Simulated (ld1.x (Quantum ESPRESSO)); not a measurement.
PBE ultrasoft dataset for Kr, scalar-relativistic all-electron reference.

Input for ld1.x (Quantum ESPRESSO) 7.5:

```
&input
   title='Kr', zed=36., rel=1, dft='PBE', iswitch=3,
   config='[Ar] 3d10 4s2 4p6',
   nld=2, rlderiv=1.30, eminld=-4.0, emaxld=5.0, deld=0.02
 /
 &inputp
   pseudotype=3, tm=.true., lloc=-2, rcloc=1.05,
   nlcc=.true., new_core_ps=.true., rcore=0.65,
   which_augfun='PSQ', rmatch_augfun_nc=.true.,
   file_pseudopw='Kr.UPF', file_wfcaegen='ae.wfc', file_wfcncgen='nc.wfc', file_beta='beta', file_chi='chi', file_wfcusgen='us.wfc'
 /
4
4S  1  0   2.00   0.00  1.05  1.20  0.0
4S  1  0   0.00  -1.35  1.05  1.20  0.0
4P  2  1   6.00   0.00  0.50  0.65  0.0
4P  2  1   0.00   0.25  0.50  0.65  0.0
 &test
   configts(1)='4s2 4p6'
 /
```

Command:

```bash
ld1.x < Kr.in > Kr.out
```

Resulting log (shortened: banner, matrices, multipoles, cross overlaps and the repeated all-electron block are left out):

```
[... start of the log left out ...]

     ------------------------ End of All-electron run ------------------------

     --------------------- Generating US pseudopotential ---------------------

      Generating local potential from pseudized AE potential:
      Matching radius rcloc =   1.0500
      Enforcing V''(0)=0 (lloc=-2)

      Local pseudo, rcloc= 1.042 Estimated cut-off energy=    29.76 Ry

      Computing core charge for nlcc:

       r > 0.66 : true rho core
      Core charge pseudized with two Bessel functions
      Integrated core pseudo-charge :  21.36
      Wfc-us  4S rcutus= 1.211  Estimated cut-off energy=    28.93 Ry
      Wfc-us  4S rcutus= 1.211  Estimated cut-off energy=    29.34 Ry
      Wfc-us  4P rcutus= 0.648  Estimated cut-off energy=   265.41 Ry
      Wfc-us  4P rcutus= 0.648  Estimated cut-off energy=   272.72 Ry

     Q pseudized with Bessel functions
     Expected ecutrho=    1069.1030 due to l1=  1   l2=  1

       Warning: n=2, l=1 expected 0 nodes, found 1
       Setting wfc to zero for this iteration
       (This warning will only be printed once per wavefunction)

       Zero norm: self consistency problem; state:  2 (l=  1, j=0.0)

 %%%%%%%%%%%%%%%%%%%%%%%%%%%%%%%%%%%%%%%%%%%%%%%%%%%%%%%%%%%%%%%%%%%%%%%%%%%%%%
     Error in routine chargeps (1):
     negative rho
 %%%%%%%%%%%%%%%%%%%%%%%%%%%%%%%%%%%%%%%%%%%%%%%%%%%%%%%%%%%%%%%%%%%%%%%%%%%%%%

     stopping ...
```

The run stopped because the pseudo-density turned negative during the self-consistent test, most likely because a state had been found with a wrong node count and its wave set to zero before.

The run took about 0.17 s on one core of a shared server CPU.
